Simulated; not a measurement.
Problem. The mean radii <r> (bohr) of the occupied orbitals of an atom or ion are listed with their occupations. Method: scalar-relativistic Kohn-Sham, LDA (Slater exchange, VWN5 correlation), spin-polarised, spherical densities, finite nucleus; Fermi nuclear charge, rms radius of each element as measured or else 0.836 A^(1/3) + 0.57 fm; computed with a radial shooting solver on a logarithmic mesh with Libxc functionals.

orbital  occ.      <r>
1s down     1  0.01181
1s up       1  0.01181
2s up       1  0.04954
2s down     1  0.04953
2p up       3  0.04752
2p down     3  0.04752
3s up       1   0.1282
3s down     1   0.1282
3p up       3   0.1346
3p down     3   0.1346
3d up       5   0.1231
3d down     5   0.1231
4s up       1   0.2748
4s down     1   0.2749
4p up       3   0.3003
4p down     3   0.3003
4d up       5   0.3101
4d down     5   0.3100
4f up       7   0.2990
4f down     7   0.2989
5s up       1   0.5529
5s down     1   0.5519
5p up       3   0.6244
5p down     3   0.6235
5d up       5   0.7070
5d down     5   0.7066
6s up       1    1.102
6s down     1    1.108
5f up       5   0.8619
6p up       3    1.281
6p down     3    1.290

Name the element and its charge. Open shells, if any, are filled with parallel spins first.

Solution. Z = 101, mendelevium, charge +10: Md10+ in [Rn] 5f5. The 1s radius gives Z: for a bare nucleus <r> = (2 gamma + 1)/(2Z) with gamma = sqrt(1 - (Z/c)^2), 0.01164 bohr for Z = 101, and screening makes it slightly larger (0.01181 here). The occupations add up to 91, and the charge is Z minus that.

The calculation behind this took 0.31 s of wall time on one thread (processor not recorded).
